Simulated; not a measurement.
Reaction (cleavage of the Sn–Si bond): `N[SiH]([SiH3])[SnH3]` + `C#CN` → `C#C[NH][SnH3]` + `N[SiH2][SiH3]`

Program: an electronic-structure code. Geometries: PBE0-D4/def2-TZVP. ΔE: electronic, gas phase. CCSD(T)/CBS adds triple-zeta CCSD(T) − MP2 to the extrapolated MP2 energy (def2 sets, frozen cores). This one scheme is used for every species. DFT in def2-TZVPP. HSE06 is defined as in plane-wave codes. def2 core potentials past Kr. For Sn outer-core shells are correlated without core-valence functions, which leaves a few kJ/mol of doubt a bond. Each species was taken in one conformer, which may not be the lowest.

| level | ΔE (kJ/mol) | difference from CCSD(T)/CBS |
| --- | --- | --- |
| PBE-D4 | 35.2 | 13.5 |
| r2SCAN-D4 | 25.9 | 4.2 |
| PBE0-D4 | 33.6 | 11.9 |
| r2SCAN0-D4 | 27.3 | 5.6 |
| CAM-B3LYP-D4 | 17.7 | -4.0 |
| PBE | 33.2 | 11.5 |
| r2SCAN | 25.2 | 3.5 |
| r2SCANh | 25.7 | 4.0 |
| HSE06 | 31.5 | 9.8 |
| BHLYP | 15.2 | -6.5 |
| MP2/def2-TZVPP | 16.5 | -5.2 |
| SCS-MP2/def2-TZVPP | 10.9 | -10.8 |
| CCSD/def2-TZVPP | 17.6 | -4.1 |
| MP2/def2-QZVPP | 17.8 | -3.9 |
| SCS-MP2/def2-QZVPP | 12.2 | -9.5 |
| HF/CBS(def2) | 3.3 | -18.4 |
| CCSD(T)/CBS | 21.7 | 0 |

Largest T1 diagnostic among the species: 0.014.

In def2-TZVPP, CCSD(T) changes the Hartree–Fock value by +13.3 kJ/mol (the triples alone add +0.9 kJ/mol) and MP2 changes it by +11.3 kJ/mol. From BLYP to BHLYP (50 % exact exchange), in def2-TZVPP and without D4, ΔE moves by −4.6 kJ/mol. At CCSD(T), def2-SVP lies −3.3 kJ/mol from the extrapolated value and def2-TZVPP −3.2 kJ/mol.

CCSD(T)/CBS has its own doubt, a few kJ/mol and more with outer-core shells, so smaller differences from it don't rank the levels.

Wall times of runs on species here (6 to 13 atoms): PBE-D4/def2-TZVPP single point (4 runs), 0.6 to 6 s each; r2SCAN-D4/def2-TZVPP single point (4 runs), 0.95 to 12 s each; MP2/def2-QZVPP single point (2 runs), 18 to 23 s each; PBE0-D4/def2-TZVP vibrational analysis (3 runs), 15 s to 2.9 min each. They ran on 2 to 4 threads of Arm Neoverse V1 or Intel Xeon 6975P-C (where recorded). Some hosts were shared, so the times are rough. The program was a development build.
